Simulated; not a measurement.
Input:

Input:
```yaml
crystal:
  periodic: [false, false, false]
  atoms:
    - {symbol: C, position_ang: [1.58093010, 0.04953942, -0.02995235]}
    - {symbol: C, position_ang: [0.13464178, 0.21458987, 0.11555594]}
    - {symbol: C, position_ang: [-1.00848071, 0.68539638, 0.42164528]}
    - {symbol: C, position_ang: [-1.20181285, -0.59983899, -0.29285054]}
    - {symbol: H, position_ang: [1.92310216, -0.86717315, 0.45622775]}
    - {symbol: H, position_ang: [1.86685404, -0.00290909, -1.08319088]}
    - {symbol: H, position_ang: [2.09874659, 0.89600882, 0.42635425]}
    - {symbol: H, position_ang: [-1.43097948, -1.51079291, 0.25645335]}
    - {symbol: H, position_ang: [-1.48939321, -0.61325378, -1.34223451]}
basis:
  gaussian:
    orbitals: def2-TZVP
hamiltonian:
  xc: b3lyp
  dispersion: d3bj
magnetization: {spin_polarized: true, initial_magnetization: 1}
phonons: {temperatures: {t_min: 298.15, t_max: 298.15, t_step: 100}}
```

Q: Which total energy does the run end on?

A: -155.33356 Eh (B3LYP-D3(BJ)/def2-TZVP). The basis has 154 functions.
